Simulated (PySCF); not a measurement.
Input of a run (PBE0-D3(BJ)/def2-SVP geometry optimisation, gas phase (PySCF 2.14.0)), started from GFN2-xTB:
```
{"job": {"xc": "PBE0", "basis": "def2-SVP", "d3": "d3bj", "grid": 1, "maxiter": 40, "shake": 0.03, "kind": "geom"}, "charge": 1, "multiplicity": 1}
Cu     0.065220    -0.083390     0.008620
C     -0.006280    -0.030290     1.888630
O     -0.060420    -0.012710     2.983880
C      1.887890     0.000880    -0.646730
O      2.833090    -0.024970    -1.033090
C     -0.902520     1.566080    -0.616740
O     -1.391260     2.460190    -0.964460
C     -0.853510    -1.523170    -0.665870
O     -1.439470    -2.422070    -0.979890
```

Output (energies in Eh, forces in Eh/bohr):
```
step   0  E = -2092.25622151  max force = 0.347587
step   1  E = -2092.29742784  max force = 0.081973
step   2  E = -2092.30121034  max force = 0.019937
step   3  E = -2092.30175611  max force = 0.004872
step   4  E = -2092.30188042  max force = 0.006257
step   5  E = -2092.30197058  max force = 0.005914
step   6  E = -2092.30199329  max force = 0.002241
step   7  E = -2092.30199622  max force = 0.000567
step   8  E = -2092.30199561  max force = 0.001542
step   9  E = -2092.30199639  max force = 0.000992
step  10  E = -2092.30199657  max force = 0.000277
optimisation converged
```

Question: Summarise the run.

Answer: The energy falls by 1.246 eV over 11 energy and gradient evaluations, the largest force component goes from 0.3476 to 2.8e-04 Eh/bohr, and the atoms move by 0.122 Å rms after alignment. The bond that changes most is Cu1–C8 (ends: copper bonded to 4 C; carbon bonded to Cu and O), which lengthens by 0.160 Å. Bonds longer at the end by more than 0.005 Å: 6 of 8; shorter: 1. Among the angles that change most is C2–Cu1–C6, from 105.6° to 110.4°. The energy never rose by more than 1e-6 Eh on the way. The first step brought 90 % of the lowering.

Question: What are the final bond lengths?

Answer: Cu1–C2 1.996 Å, Cu1–C4 1.997 Å, Cu1–C6 1.996 Å, Cu1–C8 1.997 Å, C2–O3 1.120 Å, C4–O5 1.120 Å, C6–O7 1.120 Å, C8–O9 1.120 Å. Numbering counts from 1 in the input's order; the species is `[O+]#[C-]->[Cu+](<-[C-]#[O+])(<-[C-]#[O+])<-[C-]#[O+]` ([Cu(CO)4]+).

The run used 143 basis functions and 86 SCF cycles in all. Time: 1.9 min; peak memory 0.52 GiB. Hardware: one thread of an Arm Neoverse V1, no GPU (shared host).

Not checked by PBE0-D3(BJ)/def2-SVP frequencies.
